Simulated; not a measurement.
`C=C([SiH3])NC` + `[O]=[V]([OH])([OH])[F]` → `C[O][V](=[O])([OH])[F]` + `C=C(N)[SiH3]`  (substitution at a C–N bond)

Program: an electronic-structure code. Geometries: PBE0-D4/def2-TZVP. ΔE: electronic, gas phase. CCSD(T)/CBS is the MP2 limit (def2-TZVPP, def2-QZVPP) plus CCSD(T) − MP2 in def2-TZVPP, frozen cores. Functionals use def2-TZVPP. For V outer-core shells are correlated without core-valence functions, which leaves a few kJ/mol of doubt a bond. Scalar relativity is left out up to krypton. Each species was taken in one conformer, which may not be the lowest.

(1) Is it downhill or uphill in electronic energy at CCSD(T)/CBS, and by how much? (Best estimate.)

(2) What do these levels give: r2SCAN-D4, PBE0-D4, ωB97X-V, r2SCAN, PBE0, HF/def2-TZVPP, SCS-MP2/def2-TZVPP, CCSD/def2-TZVPP, HF/def2-QZVPP, MP2/def2-QZVPP, SCS-MP2/def2-QZVPP, MP2/CBS(def2)? (An estimate is asked.)

Largest T1 diagnostic among the species: 0.032, so the coupled-cluster value is less sure than usual.

Answers

(1) The program gave: Uphill: ΔE = +0.07 eV.

(2) The calculation gave: r2SCAN-D4 0.06, PBE0-D4 0.10, ωB97X-V 0.09, r2SCAN 0.05, PBE0 0.08, HF/def2-TZVPP 0.01, SCS-MP2/def2-TZVPP 0.04, CCSD/def2-TZVPP 0.08, HF/def2-QZVPP 0.01, MP2/def2-QZVPP 0.06, SCS-MP2/def2-QZVPP 0.04, MP2/CBS(def2) 0.06 eV.

In def2-TZVPP, CCSD(T) changes the Hartree–Fock value by +0.06 eV (the triples alone add −0.01 eV) and MP2 changes it by +0.05 eV. The D4 term adds +0.05 eV with B3LYP and +0.02 eV with PBE0; it sums over pairs of atoms, weighted by their polarisabilities, and B3LYP, whose exchange is more repulsive, gets the larger term.

B3LYP here is the variant with VWN-RPA as its local correlation; programs differ in this.

Wall times of runs on species here (7 to 14 atoms): PBE0-D4/def2-TZVPP single point (4 runs), 2.7 to 4.7 s each on 2 to 4 threads, plus one NVIDIA H100 GPU for one of the runs; CCSD(T)/def2-TZVPP single point (4 runs), 9.5 s to 4.8 min each on 2 to 4 threads, plus one NVIDIA H100 GPU for one of the runs. They ran on various AMD EPYC and Arm Neoverse processors (where recorded). Some hosts and some GPUs were shared with other jobs. The program was a development build.
